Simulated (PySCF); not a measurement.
H₃Si, doublet, geometry from GFN2-xTB; MP2/def2-SVP run with PySCF.

Starting point, a job that works:

Input for PySCF:
```python
from pyscf import gto, scf, mp

mol = gto.M(
    atom='''
Si    0.00172380    0.00046639    0.05606838
H    -0.01025152    1.41163100   -0.27334508
H     1.21691602   -0.70748096   -0.29344641
H    -1.23079768   -0.71067955   -0.21816587
''',
    basis='def2-svp',
    spin=1,
    verbose=4,
)

mf = scf.UHF(mol)
mf.kernel()

pt = mp.MP2(mf)
pt.kernel()
print('E(MP2) = %.10f' % pt.e_tot)
```

It converges to -290.63387 Eh.

Edit:
```diff
     spin=1,
+    unit='Bohr',
 )
```

### Question
What does the program do after this edit?

### Answer
unit='Bohr' was typed over coordinates in ångström. The run ends without an error, but with the wrong result: -288.74395 Eh against -290.63387 Eh for the correct input (1185.9 kcal/mol). Signs: nuclear repulsion 30.21 Eh in place of 15.99 Eh; MP2 correlation energy -0.1264 Eh in place of -0.1030 Eh.

Edit:
```diff
-H    -1.23079768   -0.71067955   -0.21816587
+H    -1.23079768   -0.71067955
 ''',
```

### Question
Predict the outcome of the edited job.

### Answer
The z coordinate of atom 4 was lost. The program stops before any SCF cycle: `ValueError: Coordinates error in H    -1.23079768   -0.71067955`.

Edit:
```diff
     spin=1,
+    max_memory=4,
 )
```

### Question
What happens when this is run?

### Answer
max_memory was typed in GB, but PySCF reads MB. The program accepts it and gives the same energy as the correct input, -290.63387 Eh, so here the slip does no harm.

Edit:
```diff
-pt = mp.MP2(mf)
+pt = mp.MP2(mf, frozen=9)
 pt.kernel()
```

### Question
What does the program do after this edit?

### Answer
frozen counts orbitals, not electrons, and 9 is more than the 8 occupied β orbitals. The run stops with an error: `ValueError: negative dimensions are not allowed`.
